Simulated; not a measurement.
Two structures of CH₈N₂Si, closed shell, reached by relaxing down either side of one saddle point (PBE0-D4/def2-TZVP). Energies are electronic, without zero-point energy. Computed with an electronic-structure code (basis: def2-TZVPP and def2-QZVPP); correlated methods freeze the cores. Extrapolation: Hartree–Fock as exp(−7.88 √X), correlation as X^−2.97. First:

Si1  (0.404, 0.599, 0.652)
N2  (1.754, -0.185, 1.352)
N3  (-0.104, -0.318, -0.698)
C4  (-1.443, -0.341, -1.239)
H5  (0.604, -0.632, -1.343)
H6  (0.906, 1.983, 0.394)
H7  (-0.833, 0.717, 1.481)
H8  (1.693, -1.120, 1.721)
H9  (2.479, 0.351, 1.798)
H10  (-1.592, 0.361, -2.070)
H11  (-1.712, -1.342, -1.593)
H12  (-2.156, -0.073, -0.456)
(Å)

Second:

```
12
angstrom
Si 0.0571 0.7066 0.6911
N 1.6358 -0.3664 0.9970
N -0.4630 -0.1679 -0.5441
C -1.5312 -0.2521 -1.4778
H 1.4426 -1.0107 0.2204
H 0.7231 2.0526 0.5826
H -0.5137 0.6701 2.0840
H 1.6556 -0.8689 1.8790
H 2.5225 0.1080 0.8568
H -1.6161 0.6294 -2.1327
H -1.3939 -1.1126 -2.1470
H -2.5188 -0.3879 -1.0094
```

(1) Which bonds change from the first to the second?

(2) Give the saddle point's structure and its height above each. (An estimate is asked for; the value comes from the calculation.)

The T1 diagnostic stays at or below 0.015.

Results:

(1) CH₈N₂Si ([CH3][NH][SiH2][NH2]) → CH₅NSi ([CH3][N][SiH2]) + NH₃ (still joined by a long Si–N bond); bonds formed: N2–H5; bonds broken: N3–H5; bonds weakened to dative contacts: Si1–N2.

(2) By the calculation: 224.8 kJ/mol above the first and 19.1 kJ/mol above the second (CCSD(T) at an estimated basis limit (MP2 extrapolated from triple and quadruple zeta, plus CCSD(T) − MP2 in triple zeta)).
```csv
atom,x (Å),y (Å),z (Å)
Si1,0.0912,0.7507,0.7995
N2,1.5818,-0.3601,0.9348
N3,-0.3372,-0.2021,-0.4686
C4,-1.3991,-0.2930,-1.4200
H5,0.9764,-0.7792,0.0269
H6,0.6358,2.1396,0.6584
H7,-0.5819,0.7050,2.1371
H8,1.6495,-0.9815,1.7317
H9,2.4920,0.0237,0.7107
H10,-1.4088,0.5358,-2.1434
H11,-1.3020,-1.2134,-2.0071
H12,-2.3977,-0.3253,-0.9603
```

Labels in which every atom is bracketed show which atoms are joined, not bond orders.

For scale, one of the runs: CCSD(T)/def2-TZVPP, 247 basis functions, launched by `dft run in.yaml --threads 4 --pin off --events-out ev --progress --plain --max-ram 9574MiB`. Hardware: 4 CPU threads of an Arm Neoverse V2, shared host. Wall time 110 s; peak host memory 5.1 GiB.
